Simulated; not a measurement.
System: GaP, charge 0, multiplicity 3. SMILES: [P]=[Ga]
Structure (B3LYP-D3(BJ)/def2-TZVP minimum search):
```xyz
2

Ga     0.0000     0.0000    -0.8088
P      0.0000     0.0000     1.6715
```
Charge 0, spin multiplicity 3.

Wanted: vertical electron affinity (to the doublet state of charge -1; a negative value means that the extra electron is unbound and the number depends on the basis; each state is the SCF solution reached for its spin; the UHF <S^2> is 1.18 for the doublet (pure: 0.75); for the doublet T1 is 0.084), in eV. Frozen core in correlated methods unless marked; unrestricted references for open shells; no spin-orbit coupling. Frozen are the shells of the preceding noble gas and the d and f shells that filled before the atom's block. Non-relativistic. Rows without aug- sets lack part of the diffuse shells that anions need, so they hang on the basis. 

| level | program | vertical electron affinity (eV) |
|---|---|---|
| B3LYP/def2-TZVPD | unnamed code | 1.66 |
| BHLYP/def2-TZVPD | unnamed code | 1.38 |
| wB97M-V/def2-TZVPD | unnamed code | 1.52 |
| wB97X-V/def2-TZVPD | unnamed code | 1.52 |
| CCSD/def2-TZVPPD | unnamed code | 1.40 |
| CCSD(T)/def2-SVPD | unnamed code | 1.33 |
